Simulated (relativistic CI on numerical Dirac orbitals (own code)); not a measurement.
**One change at a time: Rn²⁵⁺**

Base calculation: Dirac-Coulomb-Breit CI, separate exchange-only KLI orbitals for each configuration, QED by a radiative potential, unscaled Slater integrals.

CI space (outside the closed core [Kr]): 4d¹⁰4f¹⁴5s, 4d¹⁰4f¹⁴5p, 4d¹⁰4f¹³5s², 4d¹⁰4f¹⁴5d, 4d¹⁰4f¹²5s5p², 4d¹⁰4f¹³5s5p, 4d¹⁰4f¹²5s²5p, 4d¹⁰4f¹⁴5f, 4d¹⁰4f¹³5p², 4d¹⁰4f¹⁴5g, 4d¹⁰4f¹²5s5d², 4d¹⁰4f¹²5s²5d, 4d¹⁰4f¹³5p5d, 4d¹⁰4f¹³5s5d, 4d¹⁰4f¹⁴6s, 4d¹⁰4f¹²5s5p5d, 4d¹⁰4f¹²5s²5f, 4d¹⁰4f¹²5s5f², 4d¹⁰4f¹³5d², 4d¹⁰4f¹³5p5f, 4d¹⁰4f¹⁴6p, 4d⁹4f¹⁴5s², 4d¹⁰4f¹³5s5f, 4d¹⁰4f¹³5s6s, 4d⁹4f¹³5s²5p, 4d¹⁰4f¹²5s5p5f, 4d¹⁰4f¹²5s²5g, 4d¹⁰4f¹⁴6d, 4d¹⁰4f¹³5s6p, 4d⁹4f¹⁴5s5p, 4d¹⁰4f¹⁴6f, 4d⁹4f¹³5s5p², 4d¹⁰4f¹⁴7s, 4d¹⁰4f¹³5s5g, 4d¹⁰4f¹²5s5p5g, 4d¹⁰4f¹³5s6d. Levels of other configurations are missing.

Variants: (1) valence Slater integrals scaled by 0.9; (2) Breit term removed. Shifts of the energy above 4d¹⁰4f¹⁴5s ²S1/2, in cm⁻¹, for the lowest level and the first level of each name with at least 55 % of one term (blank where a level changes its place among those of its configuration and J or its character, or is not in the variant):

```csv
Level,Base,Δ(1),Δ(2)
4d¹⁰4f¹⁴5s ²S1/2,0,0,0
4d¹⁰4f¹⁴5p ²P°1/2,458080,-1184,-3119
4d¹⁰4f¹³5s² ²F°7/2,640860,+1760,-5817
4d¹⁰4f¹³5s² ²F°5/2,698450,+1682,-3728
4d¹⁰4f¹⁴5p ²P°3/2,823285,-1182,+636
4d¹⁰4f¹³5s5p ⁴G5/2,1105056,+2405,-7078
4d¹⁰4f¹³5s5p ⁴G11/2,1410182,+2625,-5118
4d¹⁰4f¹³5s5p ²D3/2,1420133,+1832,-5412
4d¹⁰4f¹³5s5p ⁴F9/2,1431168,+445,-5257
4d¹⁰4f¹³5s5p ⁴D1/2,1458450,+3567,-3443
4d¹⁰4f¹³5s5p ²G9/2,1476702,+1227,-3172
4d¹⁰4f¹³5s5p ²F7/2,1511157,,
4d¹⁰4f¹⁴5d ²D3/2,1530323,-1625,+1018
4d¹⁰4f¹⁴5d ²D5/2,1603254,-1799,+3721
```

At this charge transitions that keep the count of f electrons are usually good to a few per cent. Levels that differ in their count of f electrons can be misplaced by several ten thousand cm⁻¹, since the correlation energy of f electrons is missing or only estimated; rates across such gaps can be off by orders of magnitude.

Ionisation energy from one configuration of each of the two ions, the ground ones as tabulated or assumed: base 774.938 eV; Breit term removed 775.646 eV. The NIST ASD value (theoretical) is 800 ± 40 eV.

LS names give the leading component of a level, which can be under half, so a name can repeat, a term be missing and a line seem to break the LS rules.

Cost: 3 timed runs behind this took 19 to 22 s of wall time each, on one thread (processor not recorded).
